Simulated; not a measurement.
Reactions of BCl$_{2}$GeH$_{5}$Si (`[SiH3][GeH2][B](Cl)Cl`).

Program: an electronic-structure code. Geometries: PBE0-D4/def2-TZVP. ΔE: electronic, gas phase. CCSD(T)/CBS is the MP2 limit (def2-TZVPP, def2-QZVPP) plus CCSD(T) − MP2 in def2-TZVPP, frozen cores. This one scheme is used for every species. For Ge, Se outer-core shells are correlated without core-valence functions, which leaves a few kJ/mol of doubt a bond. Scalar relativity is left out up to krypton. Each species was taken in one conformer, which may not be the lowest.

Problem. Order these by ΔE at CCSD(T)/CBS, lowest first. (Estimate.)
A. `[SiH3][GeH2][B](Cl)Cl` + `B[Se]C` → `C[Se]B(Cl)Cl` + `[BH2][GeH2][SiH3]`
B. `[SiH3][GeH2][B](Cl)Cl` + `C=C=C[SiH3]` → `Cl[B](Cl)[GeH3]` + `C=C=C[SiH2][SiH3]`
C. `[SiH3][GeH2][B](Cl)Cl` + `N=C=O` → `O=C=NB(Cl)Cl` + `[SiH3][GeH3]`
D. `[SiH3][GeH2][B](Cl)Cl` → `[GeH2]` + `[SiH3]B(Cl)Cl`
E. `[SiH3][GeH2][B](Cl)Cl` + `OBF` → `ClBCl` + `O[B](F)[GeH2][SiH3]`
F. `[SiH3][GeH2][B](Cl)Cl` + `CC(O)O` → `CC(O)O[SiH3]` + `Cl[B](Cl)[GeH3]`
G. `[SiH3][GeH2][B](Cl)Cl` + `CSC=O` → `O=[CH][GeH2][SiH3]` + `CSB(Cl)Cl`
H. `[SiH3][GeH2][B](Cl)Cl` + H₂Se → `ClB(Cl)[SeH]` + `[SiH3][GeH3]`

Solution. C (-0.94 eV), H (-0.63 eV), F (-0.53 eV), G (-0.30 eV), E (+0.11 eV), B (+0.25 eV), A (+0.35 eV), D (+2.13 eV).

Largest T1 diagnostic: 0.018, for `N=C=O`.

Wall times of runs on species here (3 to 13 atoms): PBE0-D4/def2-TZVPP single point (22 runs), 0.55 to 8.1 s each on 2 to 4 threads, plus one NVIDIA H100 GPU for one of the runs; PBE0-D4/def2-TZVP vibrational analysis (17 runs), 3 s to 3.3 min each on 2 to 4 threads. They ran on various AMD EPYC, Arm Neoverse and Intel Xeon processors (where recorded). Some hosts and some GPUs were shared with other jobs. The program was a development build.
